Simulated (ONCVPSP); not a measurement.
## LDA (Perdew-Wang 92) ONCV dataset for Nd (Z = 60), scalar-relativistic all-electron reference.

ONCVPSP 4.0.1 input, shortened (lines: element, Z, core and valence counts, functional; n l f; lmax; l rc ep ncon nbas qcut; lloc lpopt rc5 dvloc0; l nproj debl; icmod fcfact rcfact), LDA (Perdew-Wang 92), scalar-relativistic:

```
  Nd 60.00    9    5  -001012      upf
    1    0    2.00
    2    0    2.00
    2    1    6.00
    3    0    2.00
    3    1    6.00
    3    2   10.00
    4    0    2.00
    4    1    6.00
    4    2   10.00
    4    3    4.00
    5    0    2.00
    5    1    6.00
    5    2    1.00
    6    0    1.00
    3
    0    2.55    0.00    4    7    4.60
    1    1.60    0.00    4    8    5.30
    2    3.75    0.00    4    9    4.20
    3    0.85    0.00    4    9   12.50
    4    3    0.70    0.00
    0    2    1.10
    1    1    2.50
    2    1    3.00
    3    2    2.60
    3    5.75    1.70
```

(1) Does the generator finish with these settings?

## Answers

(1) No. ONCVPSP 4.0.1 stopped with "sratom123: lschfb convergence ERROR n,l,iter= 4 3 4": the all-electron bound-state solver failed for one shell.

Time and hardware: the ONCVPSP run behind this lasted 0.07 s of wall time on one thread (processor not recorded).
